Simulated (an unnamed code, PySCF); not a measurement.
C3H7, charge +1, singlet, geometry from GFN2-xTB (a state made from the parent by changing its charge), with bond 5-1 at 1.4 times its length. Base run: CASSCF(4,4)/STO-3G (PySCF).

Input for PySCF:
```python
from pyscf import gto, scf, mcscf
import numpy

mol = gto.Mole()
mol.atom = '''
    C     1.246363    0.222519    0.194424
    C     0.033402   -0.280458   -0.355323
    C    -1.275499    0.022128    0.115529
    H     1.912610   -0.616089    0.449339
    H     1.068007    1.157158    1.383162
    H     1.840594    0.702677   -0.598337
    H     0.113522   -0.953190   -1.207634
    H    -1.815623   -0.912341    0.332705
    H    -1.887639    0.406425   -0.714972
    H    -1.308018    0.697266    0.967597
'''
mol.basis = 'sto-3g'
mol.charge = 1
mol.spin = 0
mol.verbose = 4
mol.build()

mf = scf.RHF(mol)
mf.kernel()
mc = mcscf.CASSCF(mf, 4, 4)
mc.fix_spin_(ss=0.0)
mc.kernel()
occ = numpy.linalg.eigvalsh(mc.fcisolver.make_rdm1(mc.ci, mc.ncas, mc.nelecas))[::-1]
ss = mc.fcisolver.spin_square(mc.ci, mc.ncas, mc.nelecas)[0]
print('natural occupations', occ.round(4), ' <S^2>', round(ss, 4))
```

Programs used: unnamed code, PySCF; a row that names a program was run with it.

Each row names what was changed in the base input (with any setting that the change needs).

```tsv
change	ΔE vs base (mEh)	natural occupations	<S^2> of the state
base	0.000	1.99 1.92 0.08 0.01	0.00
active space = 2 electrons, 4 orbitals	11.038	1.92 0.08 0.00 0.00	0.00
orbitals = fixed (CASCI)	21.201	2.00 1.94 0.06 0.00	0.00
orbitals = fixed (CASCI); correction = SC-NEVPT2	[?]	2.00 1.94 0.06 0.00	0.00
solver = newton	0.000	1.99 1.92 0.08 0.01	0.00
correction = SC-NEVPT2	-134.2	1.99 1.92 0.08 0.01	0.00
state_average = 2 states	22.580	-	-
active space = 10 electrons, 9 orbitals	[?]	[?]	0.00
code = unnamed	[?]	-	-
fix_spin_ = off	0.000	1.99 1.92 0.08 0.01	0.00
code = unnamed; correction = SC-NEVPT2, all electrons	-134.4	-	-
```

Question: Fill in the missing entries.

Answer: 
- orbitals = fixed (CASCI); correction = SC-NEVPT2, ΔE vs base (mEh): -129.3
- active space = 10 electrons, 9 orbitals, ΔE vs base (mEh): -39.647
- active space = 10 electrons, 9 orbitals, natural occupations: 2.00 1.98 1.98 1.98 1.92 0.08 0.02 0.02 0.02
- code = unnamed, ΔE vs base (mEh): -6.228

Active orbitals are taken around the Fermi level unless the row says otherwise; CASSCF can end in different local minima, and two programs can end on different orbitals. State-averaged rows give the lowest state.
